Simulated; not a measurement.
Reactions of C2H10BNSi, SMILES `CB(N)C[SiH3]`.

Program: an electronic-structure code. Geometries: PBE0-D4/def2-TZVP. ΔE: electronic, gas phase. CCSD(T)/CBS is the MP2 limit (def2-TZVPP, def2-QZVPP) plus CCSD(T) − MP2 in def2-TZVPP, frozen cores. This one scheme is used for every species. Functionals use def2-TZVPP. def2 core potentials past Kr. For Sn outer-core shells are correlated without core-valence functions, which leaves a few kJ/mol of doubt a bond. One conformer a species, not always the lowest.

```tsv
reaction	PBE-D4 (kcal/mol)	PBE0-D4 (kcal/mol)	HF/CBS(def2) (kcal/mol)	CCSD/CBS(def2) (kcal/mol)
`CB(N)C[SiH3]` + `O[Si]O[SiH3]` → `[SiH3]O[Si]O[SiH3]` + `CB(C)N`	-17.4	-18.6	-27.7	-21.8
`CB(N)C[SiH3]` + `N[SiH](N)Cl` → `N[SiH](N)[SiH3]` + `CB(N)CCl`	43.7	46.2	50.3	48.9
`CB(N)C[SiH3]` + `[NH2][AlH2]` → `[NH2][AlH][CH2][SiH3]` + `CBN`	-0.9	-0.8	-1.0	-1.1
`CB(N)C[SiH3]` + `[NH2][Sn][OH]` → `[NH2][Sn][O][SiH3]` + `CB(C)N`	-21.2	-22.5	-30.5	-25.4
```

Question: Give the CCSD(T)/CBS values in the same order. (An estimate is asked.)

Answer: the program gave: -20.9, 48.5, -1.1, -24.7 kcal/mol.

Largest T1 diagnostic: 0.017, for `[NH2][Sn][OH]`.

Wall times of runs on species here (6 to 15 atoms): PBE-D4/def2-TZVPP single point (12 runs), 0.95 to 4 s each; PBE0-D4/def2-TZVP vibrational analysis (11 runs), 26 s to 4.4 min each. They ran on 2 to 4 threads of various AMD EPYC, Arm Neoverse and Intel Xeon processors (where recorded). Some hosts were shared, so the times are rough. The program was a development build.
